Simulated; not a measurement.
Total energies of [FeCp(C6H5CCH)]+ (C13H11Fe⁺) from the program at PBE0-D4/def2-TZVP, gas phase (1 Eh = 27.2114 eV = 2625.5 kJ/mol). The reference geometry is relaxed at r2SCAN-D4/def2-SVP.

| state | geometry | energy (Eh) |
| --- | --- | --- |
| charge 1 singlet | reference | -1764.84257 |
| charge 2 doublet | reference | -1764.40414 |
| charge 2 doublet | relaxed at r2SCAN-D4/def2-SVP | -1764.41503 |
| charge 0 doublet | reference | -1765.01429 |
| charge 1 triplet | relaxed at r2SCAN-D4/def2-SVP | -1764.80755 |

Single mean-field runs in def2-TZVP are fitted with def2-universal-jkfit.

Work out the vertical ionisation energy to the doublet.

E(charge 2 doublet) − E(charge 1 singlet) = -1764.40414 − (-1764.84257) = 0.43843 Eh = 11.93 eV. For comparison, −ε of the highest occupied level is 11.18 eV at this level, 0.75 eV less.

Work out the vertical electron affinity, to the doublet.

E(charge 1 singlet) − E(charge 0 doublet) = -1764.84257 − (-1765.01429) = 0.17172 Eh = 4.67 eV.

Give the fundamental gap IE − EA, the Mulliken electronegativity (IE + EA)/2 and the hardness (IE − EA)/2.

From the values in Eh: IE − EA = 0.43843 − 0.17172 = 0.26671 Eh = 7.26 eV; (IE + EA)/2 = 8.30 eV; (IE − EA)/2 = 3.63 eV. The HOMO–LUMO gap of the same run is 5.75 eV, 1.51 eV smaller than the fundamental gap.

How much does the charge 2 doublet relax, and what is the adiabatic ionisation energy?

Relaxation: -1764.40414 − (-1764.41503) = 0.01089 Eh = 0.30 eV. Adiabatic ionisation energy: 0.42754 Eh = 11.63 eV, without zero-point energy. 

Which of the charge 1 states is lowest, and how far above it are the others?

The singlet. triplet: -1764.80755 − (-1764.84257) = 0.03502 Eh = 91.9 kJ/mol. A quintet, which d6 allows, wasn't run and may lie lower.

The restricted singlet is unstable towards broken spin symmetry in Hartree–Fock (as tested in another run); at PBE0-D4/def2-TZVP this wasn't settled. At PBE0-D4/def2-TZVP the relaxed charge 2 doublet is spin-contaminated (final ⟨S²⟩ up to 0.84, 0.75 for a pure state).

Timing: 5 timed runs behind this (PBE0-D4/def2-TZVP single point; inputs of 25 atoms) took 13 to 23 s of wall time each (median 15 s), on one NVIDIA H100 GPU, with 2 threads of AMD EPYC 7R13. Launch command: `dft run in.yaml --threads 2 --pin off --events-out ev --progress --plain --max-ram 32768MiB --backend cuda --devices 0, --max-vram 18GiB`. The hosts and some GPUs were shared with other jobs. The program was a development build.
